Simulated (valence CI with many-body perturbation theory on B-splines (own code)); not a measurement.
# Which ion has this spectrum?

A relativistic CI+MBPT calculation for an atom or ion with 41 electrons gives these levels (eV):

| J | Parity | E | g |
| --- | --- | --- | --- |
| 5/2 | even | 0.000 | 1.27 |
| 5/2 | even | 31.276 | 1.34 |
| 7/2 | even | 36.798 | 1.17 |
| 3/2 | even | 37.533 | 1.15 |
| 11/2 | even | 37.973 | 1.10 |
| 9/2 | even | 40.141 | 1.13 |
| 5/2 | even | 41.757 | 1.13 |
| 1/2 | even | 43.394 | 1.76 |
| 7/2 | even | 43.743 | 1.07 |
| 3/2 | even | 51.811 | 0.80 |
| 5/2 | even | 67.573 | 1.32 |
| 7/2 | even | 71.743 | 1.21 |
| 11/2 | even | 72.471 | 1.09 |
| 9/2 | even | 73.160 | 1.15 |

The energies are calculated, and their last digits are not significant.

(1) Which is it?
A. Ra47+
B. Rn45+
C. At44+
D. Bi42+

## Answers

(1) C. At44+, ground level (4d3/2^4 4d5/2) J=5/2.

Time and hardware: the run behind this took 8.6 min of wall time on one thread of Intel Xeon at 2.3 GHz. The host was shared, so the time is rough.
